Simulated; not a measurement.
Reactions of C2H4GeO, SMILES `OC#[C][GeH3]`.

Calculated with an electronic-structure code (gas phase, PBE0-D4/def2-TZVP geometries, no zero-point term in ΔE). CBS: MP2 limit from def2 TZ/QZ plus the TZ coupled-cluster correction, frozen cores. This one scheme is used for every species, atoms too. DFT in def2-TZVPP. Open shells (•) are unrestricted, without spin–orbit coupling. Spin–orbit coupling would lower the free atoms: a little for C, O; clearly for Ge. For Ge outer-core shells are correlated without core-valence functions, so the limit isn't a true one: a few kJ/mol of doubt a bond, and 10 to 20 or more in all where bonds break to atoms. Scalar relativity is left out up to krypton. Each species was taken in one conformer, which may not be the lowest.

```csv
reaction,CCSD(T)/CBS(def2) (kcal/mol)
`OC#[C][GeH3]` → 2 C• + Ge• + 4 H• + O•,687.8
`OC#[C][GeH3]` + `C=CS` → `C=CSC#CO` + GeH₄,?
`OC#[C][GeH3]` + H₂ → `C#[C][GeH3]` + H₂O,-28.4
`OC#[C][GeH3]` + H₂ → GeH₄ + `C#CO`,0.8
`OC#[C][GeH3]` → `C#CO` + `[GeH2]`,46.0
`OC#[C][GeH3]` + `N[SiH](O)O` → `O[SiH](O)[NH][GeH3]` + `C#CO`,?
`OC#[C][GeH3]` + NH₃ → `NC#CO` + GeH₄,?
`OC#[C][GeH3]` + `NB(O)Cl` → `NB(Cl)[O][GeH3]` + `C#CO`,1.3
`OC#[C][GeH3]` + `C[SiH](F)F` → `F[SiH](F)[CH2][GeH3]` + `C#CO`,7.4
`OC#[C][GeH3]` → `C#[C][GeH2][OH]`,-28.2
```

Q: Fill in the missing values. (Best estimate.)

A: Computed: `OC#[C][GeH3]` + `C=CS` → `C=CSC#CO` + GeH₄: +13.3 kcal/mol; `OC#[C][GeH3]` + `N[SiH](O)O` → `O[SiH](O)[NH][GeH3]` + `C#CO`: +2.9 kcal/mol; `OC#[C][GeH3]` + NH₃ → `NC#CO` + GeH₄: +23.6 kcal/mol.

Largest T1 diagnostic: 0.014, for `C=CSC#CO`.

Wall-clock times of runs on species here (2 to 12 atoms): PBE0-D4/def2-TZVPP single point (18 runs), 0.05 to 6.5 s each on 2 to 4 threads, plus one NVIDIA H100 GPU for one of the runs; PBE0-D4/def2-TZVP vibrational analysis (15 runs), 0.15 s to 2.4 min each on 2 to 4 threads. They ran on various AMD EPYC, Arm Neoverse and Intel Xeon processors (where recorded). Some hosts and some GPUs were shared, so the times are rough. The program was a development build.
